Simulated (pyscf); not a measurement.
**Insertion: H₂N–SiH₂–NH–SiH₂–NH₂ (SMILES N[SiH2]N[SiH2]N) + GeH₂ (SMILES [GeH2]) [singlet] → H₂N–SiH₂–NH–SiH₂–NH–GeH₃ (SMILES N[SiH2]N[SiH2][NH][GeH3])**

Gas phase, singlet surface, charge 0. Bonds broken: N1–H6. Bonds formed: N1–Ge15, H6–Ge15. Structures and frequencies: ωB97X-D3(BJ)/def2-SVP in PySCF.

Transition state (Å):

```xyz
17

N      0.7826     0.5700     1.8053
Si    -0.9283     0.8762     2.0317
N     -1.8273     0.5478     0.5844
Si    -1.4083     1.1709    -0.9822
N     -0.8963    -0.0984    -2.0340
H      1.6444    -0.4108     2.4743
H      1.3893     1.3586     1.5873
H     -1.0559     2.2948     2.4727
H     -1.4515    -0.0446     3.0800
H     -2.5006    -0.2128     0.6188
H     -2.5439     1.8258    -1.6959
H     -0.3835     2.2171    -0.6618
H     -1.0276    -0.0263    -3.0366
H     -0.1057    -0.6888    -1.7975
Ge     1.4555    -1.1923     1.0728
H      0.1169    -1.9145     0.7996
H      2.0398    -0.8310    -0.3163
```

One imaginary mode, 1624i cm⁻¹; descent along it reached the two sides named, in the forms told below.

```csv
bond,change,reactant side (Å),saddle,product side
N1–H6,breaks,1.022,1.467,2.7
N1–Ge15,forms,2.162,2.024,1.833
H6–Ge15,forms,2.6,1.616,1.538
```

Electronic energies relative to the separated reactants (eV):

```tsv
level	barrier	reaction energy	reverse barrier
ωB97X-D3(BJ)/def2-TZVP	0.69	-2.07	2.76
PBE/def2-TZVP	0.47	-1.71	2.18
r²SCAN/def2-TZVP	0.40	-1.99	2.39
B3LYP-D3(BJ)/def2-TZVP	0.71	-1.75	2.47
PBE0-D3(BJ)/def2-TZVP	0.54	-1.95	2.48
M06-2X/def2-TZVP	0.74	-1.97	2.71
ωB97M-D3(BJ)/def2-TZVP	0.87	-1.76	2.63
HF/def2-TZVP	1.73	-1.66	3.39
```

With ωB97M-D3(BJ)/def2-TZVP energies and thermal terms (ideal gas, 1 atm, RRHO with modes under 100 cm⁻¹ raised to 100, one conformer, R ln 2 for chiral ones without a mode under 150 cm⁻¹), in eV:

```json
[
 {"T (K)": "298", "ΔH‡": "0.83", "ΔG‡": "1.33", "ΔH": "-1.71", "ΔG": "-1.19"},
 {"T (K)": "600", "ΔH‡": "0.84", "ΔG‡": "1.84", "ΔH": "-1.69", "ΔG": "-0.66"},
 {"T (K)": "900", "ΔH‡": "0.87", "ΔG‡": "2.33", "ΔH": "-1.65", "ΔG": "-0.15"},
 {"T (K)": "1200", "ΔH‡": "0.90", "ΔG‡": "2.81", "ΔH": "-1.60", "ΔG": "+0.34"}
]
```

On the reactant side the descent ends in an adduct with a Ge–N contact, 1.26 eV under the separated species and 1.95 eV under the saddle at ωB97X-D3(BJ)/def2-TZVP. What is counted as formed (Ge–N) is already present as a longer contact in the reactant adduct; forming that adduct is a step of its own. This is the saddle that the search found; another between the same sides may lie lower. Elements up to Kr have no core potential and no relativistic terms here.
